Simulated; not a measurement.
Single points on Cu(C2H4)(OH) (C2H5CuO).

```yaml
crystal:
  periodic: [false, false, false]
  atoms:
    - {symbol: Cu, position_ang: [-0.005956, 0.054722, -0.875808]}
    - {symbol: C, position_ang: [0.610070, 0.301669, 1.027365]}
    - {symbol: C, position_ang: [-0.694089, -0.141255, 1.008471]}
    - {symbol: H, position_ang: [1.443698, -0.392579, 1.178444]}
    - {symbol: H, position_ang: [0.846267, 1.366352, 1.130712]}
    - {symbol: H, position_ang: [-1.532311, 0.558530, 1.096222]}
    - {symbol: H, position_ang: [-0.936234, -1.200856, 1.143926]}
    - {symbol: O, position_ang: [-0.008433, 0.136704, -2.646869]}
    - {symbol: H, position_ang: [0.276998, -0.683266, -3.062453]}
basis:
  gaussian: {orbitals: def2-TZVP, initial_orbitals: start.molden}
hamiltonian: {xc: {name: wB97M-V}}
scf: {omitted_lower_state_checks: [starts]}
output: {orbitals: {seedname: orbitals}}
```

The file start.molden holds the orbitals of an earlier run on this structure, at another level or in another basis.

```sh
$ dft run in.yaml --threads 4 --pin off --events-out ev --progress --plain --max-ram 3916MiB
```

Output, abridged:

```
Functional definition: wB97M-V
1262 factors; their error is unknown
289 factors; integrals over basis functions are off by at most 1.1e-5 eV
mean field evaluation 1: about -48840.9220 eV, gradient 9.5e0 eV
mean field evaluation 2: about -48840.9894 eV, gradient 1.5e-1 eV
mean field evaluation 4: about -48840.9992 eV, gradient 1.5e-3 eV
mean field -48840.99924607 eV, -1794.8736166746 hartree, gradient 1.8e-5 eV, S^2 0.000000; 0 other end points of the search recorded, 0 dependent functions left out
reference -48840.99929946 eV, -1794.8736186367 hartree; 27, 27 occupied and 141, 141 virtual orbitals, 1262 factors
Total energy: -48840.99929946 eV, -1794.8736186367 hartree
Checks for a lower state left out: starts
```

Hardware: 4 threads of Arm Neoverse N1 on a shared host. Wall time 11 s.

As the first input, with `hamiltonian: {xc: hse06, dispersion: d4}` (abridged; 3.6 s):

```
Functional definition: HSE06
mean field -48833.50209382 eV, -1794.5981014115 hartree, gradient 1.9e-5 eV, S^2 0.000000
Total energy: -48833.61469202 eV, -1794.6022393188 hartree
Checks for a lower state left out: starts
```

First input, but with `hamiltonian: {xc: {name: revPBE}, dispersion: d4}` (abridged; 2.4 s):

```
Functional definition: revPBE
mean field -48841.73924234 eV, -1794.9008110359 hartree, gradient 2.6e-5 eV, S^2 0.000000
Total energy: -48842.20268842 eV, -1794.9178423655 hartree
Checks for a lower state left out: starts
```

The first input with `gaussian: {orbitals: def2-TZVPP, initial_orbitals: start.molden}`, `correlation: {method: ccsd_t, frozen_orbitals: {C: 1, Cu: 9, H: 0, O: 1}}` and without the key `hamiltonian` (abridged; 9.9 min):

```
Functional definition: HF
mean field -48775.60444567 eV, -1792.4704020861 hartree, gradient 3.4e-6 eV, S^2 0.000000
12 core orbitals not correlated: weight in the atoms' cores, before any rotation towards them, 1.000 or more for the frozen orbitals, at most 0.000 for the correlated occupied ones
second order -31.52199180 eV of doubles, -0.00000000 eV of singles
cycle   1  -27.67861996 eV  change     3.8e0 eV  update   2.8e-1
cycle   2  -29.26729328 eV  change    -1.6e0 eV  update   2.4e-1
cycle   3  -29.64951130 eV  change   -3.8e-1 eV  update   5.8e-2
cycle   4  -29.68727598 eV  change   -3.8e-2 eV  update   3.2e-2
cycle   5  -29.63749898 eV  change    5.0e-2 eV  update   1.4e-2
cycle   6  -29.63391074 eV  change    3.6e-3 eV  update   6.2e-3
cycle   7  -29.63898020 eV  change   -5.1e-3 eV  update   3.1e-3
cycle   8  -29.63704168 eV  change    1.9e-3 eV  update   1.5e-3
cycle   9  -29.63617544 eV  change    8.7e-4 eV  update   6.3e-4
cycle  10  -29.63746646 eV  change   -1.3e-3 eV  update   4.2e-4
cycle  11  -29.63757236 eV  change   -1.1e-4 eV  update   1.8e-4
cycle  12  -29.63719999 eV  change    3.7e-4 eV  update   8.5e-5
cycle  13  -29.63726891 eV  change   -6.9e-5 eV  update   4.7e-5
cycle  14  -29.63722720 eV  change    4.2e-5 eV  update   1.7e-5
cycle  15  -29.63720646 eV  change    2.1e-5 eV  update   7.7e-6
perturbative correction -1.45293077 eV, -0.0533942211 hartree
Total energy: -48806.69458290 eV, -1793.6129435557 hartree
Checks for a lower state left out: starts
```

The first input with `hamiltonian: {xc: pbe}`, `correlation: {method: rpa, frozen_orbitals: {C: 1, Cu: 9, H: 0, O: 1}}` and without the key `output` (abridged; 5.5 s):

```
Functional definition: PBE
mean field -48834.00349576 eV, -1794.6165275927 hartree, gradient 1.7e-6 eV, S^2 0.000000
12 core orbitals not correlated: weight in the atoms' cores, before any rotation towards them, 1.000 or more for the frozen orbitals, at most 0.000 for the correlated occupied ones
Total energy: -48814.20394420 eV, -1793.8889074935 hartree
Checks for a lower state left out: starts
```

First input, but with `hamiltonian: {xc: {name: CAM-B3LYP}, dispersion: d4}` (abridged; 3.8 s):

```
Functional definition: CAM-B3LYP
mean field -48846.31648023 eV, -1795.0690214261 hartree, gradient 1.8e-5 eV, S^2 0.000000
Total energy: -48846.43880063 eV, -1795.0735166179 hartree
Checks for a lower state left out: starts
```

First input, but with `gaussian: {orbitals: def2-SVP, initial_orbitals: start.molden}`, `hamiltonian: {xc: pbe0, dispersion: d4}` (abridged; 2 s):

```
Functional definition: PBE0
mean field -48822.14052082 eV, -1794.1805713047 hartree, gradient 3.3e-5 eV, S^2 0.000000
Total energy: -48822.26150794 eV, -1794.1850174995 hartree
Checks for a lower state left out: starts
```

Geometry: PBE0-D4/def2-SVP.

HSE06 is defined as in plane-wave codes, on full-range PBE exchange. Correlated methods freeze 12 core orbitals.
